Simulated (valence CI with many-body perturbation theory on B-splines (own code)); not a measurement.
# Hyperfine factors and g values of Es LI

Computed by configuration interaction combined with many-body perturbation theory (CI+MBPT): three valence electrons over a frozen Dirac-Fock core [Kr] 4d10, radial functions for each j: 7 s, 7 p, 7 d, 7 f, 4 g, 2 h, with the one-electron correlation potential Σ1, the two-electron term Σ2, the three-electron term Σ3, Breit, model QED; selected CI, second order for the rest, scaled by the run's own slope (own B-spline code, finite nucleus).

No measured spectrum was set against this ion. As an estimate, large intervals hold to a few tenths of a per cent, small ones and those within an open d or f shell to about a per cent. The list stops below the first excitations out of the core.

A/g_I is the dipole constant over the nuclear g factor μ/I (μ in nuclear magnetons, uniformly magnetised nucleus), B/Q the quadrupole constant per barn. Both hold the static response of the core; the bare values leave it out. Large factors of s and p1/2 electrons are usually good to 5 to 10 %; those of open d and f shells near neutrality can be off by tens of per cent, and small factors of p3/2, d and f electrons come from cancelling terms and can be off by a factor of two or in sign, in half-filled shells by more. B is blank for J = 1/2, where it vanishes, and for nearly pure S terms. Energies count from the lowest level.

Levels are named by their leading jj configuration (3d3/2^4 stands for four electrons in 3d with j = 3/2), which in mixed levels can hold well under half, so a name can repeat and another be missing. Letters in brackets count levels of one name in rising energy.

```tsv
Level	E (eV)	g	A/g_I (MHz)	A/g_I bare	B/Q (MHz/b)	B/Q bare
(4f5/2^3) J=9/2	0.000	0.811	17600	17300	2070	1910
(4f5/2^3) J=3/2	8.175	0.797	17800	17400	-1070	-980
(4f5/2^3) J=5/2	13.430	0.800	17700	17300	1520	1410
(4f5/2^2 4f7/2) J=11/2 [a]	20.351	0.975	13100	13300	5930	5330
(4f5/2^2 4f7/2) J=9/2 [a]	24.649	0.991	13100	13400	-5740	-5270
(4f5/2^2 4f7/2) J=13/2	27.463	1.002	12800	13200	19100	17300
(4f5/2^2 4f7/2) J=5/2 [a]	27.730	0.992	12400	12600	-11700	-10700
(4f5/2^2 4f7/2) J=3/2 [a]	28.032	1.269	5730	6970	-6560	-6110
(4f5/2^2 4f7/2) J=7/2 [a]	28.159	0.988	13100	13400	-13400	-12300
(4f5/2^2 4f7/2) J=15/2	31.334	1.020	12600	13000	32600	29600
(4f5/2^2 4f7/2) J=7/2 [b]	31.829	1.061	10500	10900	6150	5490
(4f5/2^2 4f7/2) J=1/2	34.315	0.234	37200	35400		
(4f5/2^2 4f7/2) J=5/2 [b]	34.361	1.089	10600	11200	12700	11700
(4f5/2^2 4f7/2) J=3/2 [b]	34.454	1.043	12100	12600	4400	4100
(4f5/2^2 4f7/2) J=11/2 [b]	34.669	1.036	11700	12100	12600	11300
(4f5/2^2 4f7/2) J=9/2 [b]	37.445	1.069	10800	11300	13800	12400
(4f5/2 4f7/2^2) J=13/2 [a]	44.212	1.044	10800	11100	13700	12400
(4f5/2 4f7/2^2) J=9/2 [a]	48.377	1.070	10800	11400	-8830	-7980
(4f5/2 4f7/2^2) J=7/2 [a]	48.735	1.179	7630	8510	12100	11000
(4f5/2 4f7/2^2) J=15/2	49.372	1.073	10400	11000	24100	21800
(4f5/2 4f7/2^2) J=11/2 [a]	49.688	1.089	9540	10100	2500	2100
(4f5/2 4f7/2^2) J=7/2 [b]	50.412	1.132	9320	10100	3300	2980
(4f5/2 4f7/2^2) J=3/2 [a]	51.007	1.279	3500	4540	-2330	-2040
(4f5/2 4f7/2^2) J=5/2 [a]	53.458	1.169	7660	8480	-14000	-12800
(4f5/2 4f7/2^2) J=9/2 [b]	53.832	1.092	9110	9590	9270	8380
(4f5/2 4f7/2^2) J=1/2	55.583	0.413	29700	28200		
(4f5/2 4f7/2^2) J=11/2 [b]	55.617	1.087	10400	11100	3920	3520
(4f5/2 4f7/2^2) J=13/2 [b]	56.414	1.050	11200	11700	16800	15300
(4f5/2 4f7/2^2) J=17/2	57.392	1.051	11000	11400	44700	40700
(4f5/2 4f7/2^2) J=3/2 [b]	57.939	1.000	12600	12900	11600	10500
(4f5/2 4f7/2^2) J=5/2 [b]	59.488	0.977	14000	14300	-943	-749
(4f5/2 4f7/2^2) J=7/2 [c]	62.465	1.136	6300	6730	32200	29300
(4f5/2 4f7/2^2) J=9/2 [c]	64.430	1.077	10900	11500	7070	6510
(4f5/2 4f7/2^2) J=7/2 [d]	67.099	1.058	11900	12500	8510	7760
(4f7/2^3) J=15/2	69.878	1.092	9000	9460	20900	19000
(4f7/2^3) J=9/2	73.586	1.110	8890	9460	-7800	-7000
(4f5/2 4f7/2^2) J=5/2 [c]	75.304	1.038	13000	13500	24900	22600
(4f7/2^3) J=11/2	76.379	1.117	8690	9290	3910	3570
(4f7/2^3) J=3/2	76.694	1.100	8830	9320	-13900	-12600
(4f7/2^3) J=5/2	87.826	0.967	11900	11900	27200	24600
```

Cost: the calculation behind this took 42 s on one thread of Intel Xeon at 2.3 GHz. The host was shared, so the time is rough.
